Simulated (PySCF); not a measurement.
CH₂F, charge +1, singlet, geometry from GFN2-xTB (a state made from the parent by changing its charge). Base run: M062X/aug-cc-pVDZ (PySCF).

Here is a job for PySCF.
```python
from pyscf import gto, scf, dft

mol = gto.Mole()
mol.atom = '''
    C    -0.585951    0.050918   -0.003303
    F     0.635927   -0.055261    0.003585
    H    -1.188624   -0.879736   -0.002264
    H    -1.019013    1.071576   -0.010181
'''
mol.basis = 'aug-cc-pvdz'
mol.charge = 1
mol.spin = 0
mol.verbose = 4
mol.build()

mf = dft.RKS(mol)
mf.xc = 'm062x'
mf.kernel()
```

Variants of this job, named by their change:

| change | ΔE vs base (mEh) | grid points | electrons on the grid |
|---|---|---|---|
| base | 0.000 | 48000 | 16.00000 |
| grids.prune = dft.gen_grid.treutler_prune | 0.437 | 41304 | 16.00000 |
| grids.atom_grid = (150, 974) | 0.032 | 324480 | 16.00000 |
| grids.atom_grid = (30, 110) | 0.670 | 9856 | 16.00011 |
| grids.level = 1 | -0.161 | 15424 | 16.00000 |
| grids.radi_method = delley | 0.001 | 51848 | 16.00000 |
| small_rho_cutoff = 0 | 0.000 | 48000 | 16.00000 |
| grids.radi_method = gauss_chebyshev | -0.017 | 46992 | 16.00000 |
| grids.level = 2 | -0.007 | 33560 | 16.00000 |
| grids.level = 0 | 52.170 | 3416 | 16.00390 |
| grids.atom_grid = (99, 590) | 0.032 | 129712 | 16.00000 |
